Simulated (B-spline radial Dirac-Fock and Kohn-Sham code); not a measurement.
Calculated with a radial atomic solver, using multi-electron Dirac-Fock with separately optimised hole states, Breit and Lamb-shift corrections added in first order. Correlation energy is missing from these numbers.

**Question.** Identify the element and charge state from the binding energies below (tabulated ground configuration; the least bound level is included).

| level | binding energy (eV) |
| --- | --- |
| 2s | 36939.8 |
| 3d3/2 | 6403.5 |
| 4d3/2 | 1668.5 |
| 4f5/2 | 1065.3 |
| 5s | 847.2 |
| 5p1/2 | 739.1 |
| 6d | 109.9 |

**Answer.** Ds⁸⁺: Z = 110 with 102 electrons, [Rn] 5f14 6d2.

**Question.** Identify the element and charge state from the binding energies below (tabulated ground configuration; the least bound level is included).

```
level  binding energy (eV)
   1s               4697.4
   2s                938.5
   2p                889.9
```

**Answer.** Ca¹⁴⁺: Z = 20 with 6 electrons, [He] 2s2 2p2. The hydrogen-like estimate √(E/Ry) = 18.6 for the K level lies 1.4 below Z; the outermost level, at 889.9 eV, fixes the charge.
